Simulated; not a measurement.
`CC(C)(C)[O][Hf]([F])([F])[F]` + `CCNC` → `CC[N](C)[Hf]([F])([F])[F]` + `CC(C)(C)O`  (ligand exchange at the Hf–O bond)

Program: an electronic-structure code. Geometries: PBE0-D4/def2-TZVP. ΔE: electronic, gas phase. CCSD(T)/CBS is the MP2 limit (def2-TZVPP, def2-QZVPP) plus CCSD(T) − MP2 in def2-TZVPP, frozen cores. Functionals use def2-TZVPP. Elements past krypton have def2 core potentials. For Hf outer-core shells are correlated without core-valence functions, which leaves a few kJ/mol of doubt a bond. One conformer a species, not always the lowest.

`CC(C)(C)[O][Hf]([F])([F])[F]`:

Cartesian coordinates in Å:
```
C 0.466 1.356 -1.034
C -0.009 0.529 0.150
C 0.926 0.692 1.338
C -1.437 0.887 0.528
O 0.011 -0.835 -0.236
Hf 0.041 -2.654 -0.752
F 1.780 -3.103 -1.405
F -0.376 -3.752 0.757
F -1.252 -2.947 -2.129
H 1.479 1.066 -1.320
H -0.194 1.208 -1.891
H 0.471 2.419 -0.783
H 1.943 0.403 1.066
H 0.942 1.731 1.675
H 0.597 0.066 2.170
H -2.106 0.732 -0.322
H -1.503 1.934 0.830
H -1.779 0.267 1.358
```

`CCNC`:

```xyz
13

C     0.829   -0.526    1.582
C     0.623    0.030    0.189
N    -0.730   -0.200   -0.272
C    -0.990    0.368   -1.574
H     0.604   -1.594    1.606
H     1.859   -0.378    1.914
H     0.175   -0.027    2.304
H     1.303   -0.468   -0.512
H     0.896    1.101    0.171
H    -1.383    0.175    0.405
H    -2.037    0.215   -1.844
H    -0.768    1.446   -1.647
H    -0.379   -0.143   -2.324
```

`CC[N](C)[Hf]([F])([F])[F]`:

Cartesian coordinates in Å:
```
C -0.652 1.903 0.554
C -0.475 0.919 -0.593
N 0.031 -0.380 -0.189
C -0.888 -1.171 0.602
Hf 1.799 -1.211 -0.643
F 1.451 -2.840 -1.591
F 2.791 0.050 -1.681
F 2.671 -1.675 0.998
H 0.295 2.068 1.072
H -1.007 2.864 0.175
H -1.382 1.547 1.284
H -1.435 0.787 -1.114
H 0.216 1.348 -1.326
H -1.096 -0.725 1.581
H -1.843 -1.314 0.078
H -0.478 -2.171 0.793
```

`CC(C)(C)O`:

Z-matrix (Å, degrees):
```
C
C 1 1.523
H 1 1.093 2 111.3
H 1 1.092 2 110.2 3 120.5
H 1 1.095 2 110.7 3 -119.7
C 2 1.517 1 110.8 3 -61.9
C 2 1.523 1 110.7 3 61.4
O 2 1.426 1 109.7 3 -177.5
H 6 1.092 2 110.2 1 -178.1
H 6 1.092 2 110.2 1 -58.7
H 6 1.092 2 110.8 1 61.6
H 7 1.093 2 111.3 1 -61.3
H 7 1.092 2 110.2 1 178.2
H 7 1.095 2 110.7 1 58.4
H 8 0.961 2 108.1 1 -60.8
```

```tsv
level	ΔE (kcal/mol)
CAM-B3LYP-D4	21.4
PBE-QIDH	19.7
PBE	18.9
CAM-B3LYP	21.8
LC-ωPBE	21.1
MP2/def2-SVP	21.0
CCSD/def2-SVP	21.7
CCSD/CBS(def2)	20.1
```

Problem. What does CCSD(T)/CBS give? (An estimate is asked.)

Solution. The calculation gave: +19.5 kcal/mol. The listed levels differ from it by 1.9, 0.2, -0.6, 2.3, 1.6, 1.5, 2.2, 0.6 kcal/mol.

Largest T1 diagnostic among the species: 0.015.

In def2-TZVPP, CCSD(T) changes the Hartree–Fock value by −4.8 kcal/mol (the triples alone add −0.6 kcal/mol) and MP2 changes it by −4.9 kcal/mol. The D4 term adds −0.9 kcal/mol with B3LYP and −0.5 kcal/mol with PBE0; it sums over pairs of atoms, weighted by their polarisabilities, and B3LYP, whose exchange is more repulsive, gets the larger term.

CCSD(T)/CBS has its own doubt, a few kJ/mol and more with outer-core shells, so smaller differences from it don't rank the levels.

B3LYP here is the variant with VWN-RPA as its local correlation; programs differ in this.

Wall-clock times of runs on species here (13 to 18 atoms): PBE0-D4/def2-TZVPP single point (4 runs), 2.3 to 6 s each on 2 to 4 threads, plus one NVIDIA H100 GPU for 2 of the runs; CAM-B3LYP-D4/def2-TZVPP single point (4 runs), 3.1 to 6.5 s each on 2 to 4 threads, plus one NVIDIA H100 GPU for 2 of the runs; CCSD(T)/def2-SVP single point (4 runs), 3.7 to 12 s each on 2 to 4 threads, plus one NVIDIA H100 GPU for 2 of the runs; MP2/def2-QZVPP single point (4 runs), 5.5 to 50 s each on 2 to 4 threads, plus one NVIDIA H100 GPU for 2 of the runs; PBE0-D4/def2-TZVP relaxation (4 runs), 15 to 50 s each on 2 to 4 threads, plus one NVIDIA H100 GPU for 2 of the runs; PBE0-D4/def2-TZVP vibrational analysis (2 runs), 2 to 3.3 min each on 2 to 4 threads, plus one NVIDIA H100 GPU for one of the runs. They ran on AMD EPYC 7R13 or Arm Neoverse V1 (where recorded). Some hosts and some GPUs were shared with other jobs. The program was a development build.
